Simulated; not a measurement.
The same ligand exchange along the group F, Cl, Br.

Program: an electronic-structure code. Geometries: PBE0-D4/def2-TZVP. ΔE: electronic, gas phase. CCSD(T)/CBS is the MP2 limit (def2-TZVPP, def2-QZVPP) plus CCSD(T) − MP2 in def2-TZVPP, frozen cores. This one scheme is used for every species. Functionals use def2-TZVPP. B3LYP here is the variant with VWN-RPA as its local correlation; programs differ in this. For Br outer-core shells are correlated without core-valence functions, which leaves a few kJ/mol of doubt a bond. Scalar relativity is left out up to krypton. Each species was taken in one conformer, which may not be the lowest.

```
                              reaction  B3LYP-D4 (kJ/mol)  CCSD(T)/CBS(def2) (kJ/mol)
    `NB(F)F` + CH₃OH → `COB(F)F` + NH₃                -19                         -21
`NB(Cl)Cl` + CH₃OH → `COB(Cl)Cl` + NH₃                -13                         -13
`NB(Br)Br` + CH₃OH → `COB(Br)Br` + NH₃                -12                         -12
```

Largest T1 diagnostic: 0.012, for `COB(F)F`.

Wall-clock times of runs on species here: PBE0-D4/def2-TZVP vibrational analysis (8 runs), 7.5 s to 2.6 min each. They ran on 2 to 4 threads of AMD EPYC 7R13 or Intel Xeon Platinum 8259CL (where recorded). Some shared hosts; development build.
